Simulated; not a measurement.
Born–Oppenheimer molecular dynamics of CH₂BNOS (7 atoms, charge 0, multiplicity 1). It starts from a relaxed structure.

Computed with RKS PBE/def2-SVP.

```
ensemble                      : NVE (velocity Verlet)
time step                     : 0.5 fs
steps asked                   : 300
starting velocities drawn for : 1000 K
masses                        : H 2.014 u
seed                          : 374397
```

First frame:

```xyz
7
Properties=species:S:1:pos:R:3
S -1.789 1.219 0.381
B -0.326 0.218 0.177
N 0.468 -0.317 -0.982
C 1.131 -0.779 0.026
O 0.499 -0.355 1.215
H -1.966 1.351 -0.964
H 2.045 -1.406 0.102
```

Problem. What does the run give?

Solution. The run went to its last step.

```yaml
steps_done: 300
time_covered: 150 fs
mean_temperature_over_the_second_half: 504 K
spread_of_the_potential_energy_over_the_second_half: 13.6 meV per atom
mean_potential_energy_of_the_second_half_above_the_start: 45.9 meV per atom
```

The conserved energy stayed within 0.27 meV per atom of its start (net change 0.12 meV per atom), so the integration is sound. The temperature averaged 0.50 of the 1000 K drawn at the start: a run that starts near a minimum puts about half its kinetic energy into the potential. A run of 0.15 ps of so small a system gives no equilibrium averages.

Problem. What happens to the structure?

Solution. The same pairs are bonded in the first frame and the last. Pairs count as bonded within 1.25 times the sum of covalent radii (0.12 Å more for H–H). This is one draw of velocities; another would differ in detail.

Problem. How do temperature and energy run in time?

Solution. 
```tsv
time (fs)	T (K)	potential energy less start (eV)	conserved less start (meV/atom)
0.0	1000	0.000	0.00
12.5	409	0.383	0.14
25.0	594	0.264	0.15
37.5	727	0.176	0.01
50.0	319	0.441	0.15
62.5	353	0.419	0.19
75.0	558	0.287	0.12
87.5	413	0.380	0.06
100.0	397	0.391	0.21
112.5	668	0.215	0.09
125.0	353	0.419	0.13
137.5	256	0.482	0.21
150.0	747	0.165	0.12
```

Time of the run: 7.3 min on 1 CPU thread of a shared host.
